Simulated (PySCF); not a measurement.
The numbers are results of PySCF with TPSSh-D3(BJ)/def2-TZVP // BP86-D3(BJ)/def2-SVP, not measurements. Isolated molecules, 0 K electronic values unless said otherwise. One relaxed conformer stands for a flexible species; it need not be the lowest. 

Reference species: [Zn(OCH3)(CH3)] (neutral, multiplicity 1).

```yaml
coordination_number: 2
mean_distance_from_the_central_atom_to_its_bonded_neighbours: 1.858 Å
charge on the central atom (meta-Löwdin): 1.14 e
```

Changed species: [Zn(OCH3)(Cl)] (Y = Cl; the reference has Y = CH3).

Task: What does the change do to the coordination number, mean distance from the central atom to its bonded neighbours and charge on the central atom (meta-Löwdin)?

Result: the coordination number is nearly the same; the mean distance from the central atom to its bonded neighbours goes up by 0.085 Å, to 1.943 Å; the charge on the central atom (meta-Löwdin) rises by 0.12 e, to 1.26 e.
